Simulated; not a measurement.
Species: Mc0.25+. Configuration: [Rn] 5f14 6d10 7s2 7p(up 2.25, down 0.5) (fractional occupations, a model configuration).

Method: scalar-relativistic Kohn-Sham, SCAN, spin-polarised, spherical densities, finite nucleus; meta-GGA in the generalised Kohn-Sham scheme; Fermi nuclear charge, rms radius 6.1 fm (estimated from 0.836 A^(1/3) + 0.57 fm); computed with a radial shooting solver on a logarithmic mesh with Libxc functionals.

Energy parts (eV):
part                       energy
total                 -1372382.71
kinetic                1862604.02
electron-nucleus      -3698348.48
Hartree                 482930.07
exchange-correlation    -19568.32

Orbitals (lengths in bohr, moments of r in powers of bohr; r(max) is where P^2 peaks):
| orbital | occ. | eigenvalue (eV) | r(max) | <1/r> |
|---|---|---|---|---|
| 1s up | 1 | -207049.7 | 0.004875 | 201.3 |
| 1s down | 1 | -207049.7 | 0.004875 | 201.3 |
| 2s up | 1 | -42786.51 | 0.03244 | 47.52 |
| 2s down | 1 | -42786.50 | 0.03244 | 47.52 |
| 2p up | 3 | -31479.11 | 0.03068 | 32.57 |
| 2p down | 3 | -31479.09 | 0.03068 | 32.57 |
| 3s up | 1 | -11570.00 | 0.09451 | 16.77 |
| 3s down | 1 | -11569.98 | 0.09451 | 16.77 |
| 3p up | 3 | -8560.123 | 0.1041 | 12.77 |
| 3p down | 3 | -8560.109 | 0.1041 | 12.77 |
| 3d up | 5 | -6832.279 | 0.08667 | 11.41 |
| 3d down | 5 | -6832.267 | 0.08667 | 11.41 |
| 4s up | 1 | -3366.644 | 0.2100 | 7.294 |
| 4s down | 1 | -3366.631 | 0.2100 | 7.294 |
| 4p up | 3 | -2393.356 | 0.2373 | 5.830 |
| 4p down | 3 | -2393.347 | 0.2373 | 5.830 |
| 4d up | 5 | -1734.076 | 0.2404 | 5.192 |
| 4d down | 5 | -1734.063 | 0.2404 | 5.192 |
| 4f up | 7 | -1137.372 | 0.2025 | 4.816 |
| 4f down | 7 | -1137.357 | 0.2025 | 4.816 |
| 5s up | 1 | -903.0276 | 0.4174 | 3.454 |
| 5s down | 1 | -903.0352 | 0.4174 | 3.453 |
| 5p up | 3 | -578.4016 | 0.4821 | 2.796 |
| 5p down | 3 | -578.4468 | 0.4821 | 2.795 |
| 5d up | 5 | -335.0197 | 0.5283 | 2.398 |
| 5d down | 5 | -335.0574 | 0.5283 | 2.397 |
| 5f up | 7 | -114.3323 | 0.5756 | 1.975 |
| 5f down | 7 | -114.3088 | 0.5756 | 1.975 |
| 6s up | 1 | -177.3364 | 0.8193 | 1.597 |
| 6s down | 1 | -177.5284 | 0.8194 | 1.595 |
| 6p up | 3 | -87.7832 | 0.9950 | 1.220 |
| 6p down | 3 | -88.1660 | 0.9961 | 1.218 |
| 6d up | 5 | -23.8042 | 1.250 | 0.8771 |
| 6d down | 5 | -23.8438 | 1.246 | 0.8835 |
| 7s up | 1 | -20.3927 | 1.821 | 0.6210 |
| 7s down | 1 | -20.0209 | 1.821 | 0.6280 |
| 7p up | 2.25 | -6.2936 | 2.638 | 0.3920 |
| 7p down | 0.5 | -5.1633 | 2.524 | 0.4003 |

The highest occupied level is 7p down at -5.163 eV. Spin moment in Bohr magnetons: 1.75. The density falls to 0.001 e/bohr^3 at r = 4.79 bohr. The spin density at the nucleus is -73.6 e/bohr^3 (1s -2.1, 2s 1.2, 3s 2.3, 4s 2.9, 5s 11.6, 6s 46.3, 7s -135.8). The electron density at the nucleus is 5.382e+07 e/bohr^3 (large components only). Summed over all electrons, <r^2> = 90.33 bohr^2, which gives a Langevin (diamagnetic) susceptibility term of -71.5 x 10^-6 cm^3/mol.

The run behind this took 0.46 s of wall time on one thread (processor not recorded).
